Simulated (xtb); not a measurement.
Molecule: LuF2 (charge +1, singlet). SMILES: [F][Lu+][F]

Atoms: Lu1, F2, F3. Bonds: Lu1-F2, Lu1-F3.

Optimised bond lengths (Å) and angles (degrees) at several levels: GFN-FF with xtb; GFN1-xTB with xtb; GFN2-xTB with xtb.

```json
[
 {"coordinate": "Lu1-F2", "GFN-FF": "2.095", "GFN1-xTB": "1.903", "GFN2-xTB": "…"},
 {"coordinate": "F2-Lu1-F3", "GFN-FF": "180.0", "GFN1-xTB": "129.8", "GFN2-xTB": "…"}
]
```

### Question
Complete the blanks.

### Answer

- Lu1-F2, GFN2-xTB: 1.988
- F2-Lu1-F3, GFN2-xTB: 95.6
